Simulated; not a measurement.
Consider the formal exchange of groups at the Si–Al bond: `C=[N][AlH][SiH2]Br` + `[CH3][AlH2]` → `[CH3][AlH][SiH2]Br` + `C=[N][AlH2]`.

Program: an electronic-structure code. Geometries: PBE0-D4/def2-TZVP. ΔE: electronic, gas phase. CCSD(T)/CBS is the MP2 limit (def2-TZVPP, def2-QZVPP) plus CCSD(T) − MP2 in def2-TZVPP, frozen cores. This one scheme is used for every species. Functionals use def2-TZVPP. B3LYP here is the variant with VWN-RPA as its local correlation; programs differ in this. For Br outer-core shells are correlated without core-valence functions, which leaves a few kJ/mol of doubt a bond. Scalar relativity is left out up to krypton. Each species was taken in one conformer, which may not be the lowest. Close contacts that the SMILES don't draw, and that count in the energies: Br···Al 2.67 Å in `[CH3][AlH][SiH2]Br`.

```csv
level,ΔE (kcal/mol),difference from CCSD(T)/CBS
PBE-D4,-2.2,-1.4
r2SCAN-D4,-1.9,-1.1
PBE0-D4,-1.5,-0.7
B3LYP-D4,-0.2,0.6
ωB97X-V,-0.4,0.4
ωB97M-V,-2.1,-1.3
B2PLYP,-0.3,0.5
PBE,-2.1,-1.3
r2SCAN,-1.9,-1.1
PBE0,-1.4,-0.6
B3LYP,0.1,0.9
HF/def2-TZVPP,3.2,4.0
MP2/def2-TZVPP,-1.2,-0.4
SCS-MP2/def2-TZVPP,-0.4,0.4
CCSD/def2-TZVPP,-0.3,0.5
CCSD(T)/def2-TZVPP,-1.0,-0.2
HF/def2-QZVPP,3.3,4.1
MP2/def2-QZVPP,-1.1,-0.3
SCS-MP2/def2-QZVPP,-0.2,0.6
HF/CBS(def2),3.3,4.1
MP2/CBS(def2),-1.0,-0.2
CCSD/CBS(def2),-0.1,0.7
CCSD(T)/CBS,-0.8,0
```

Largest T1 diagnostic among the species: 0.015.

In def2-TZVPP, CCSD(T) changes the Hartree–Fock value by −4.2 kcal/mol (the triples alone add −0.7 kcal/mol) and MP2 changes it by −4.4 kcal/mol.

CCSD(T)/CBS has its own doubt, a few kJ/mol and more with outer-core shells, so smaller differences from it don't rank the levels.

Wall-clock times of runs on species here (7 to 10 atoms): PBE-D4/def2-TZVPP single point (4 runs), 1.3 to 4.5 s each on 2 to 4 threads; B97M-V/def2-TZVPP single point (3 runs), 4.2 to 14 s each on 2 to 4 threads; PBE0-D4/def2-TZVP relaxation (4 runs), 4.3 to 79 s each on 2 to 4 threads; CCSD(T)/def2-QZVPP single point, 6.2 min on 2 threads. They ran on Arm Neoverse N1 or Arm Neoverse V1 (where recorded). Some hosts were shared with other jobs. The program was a development build.
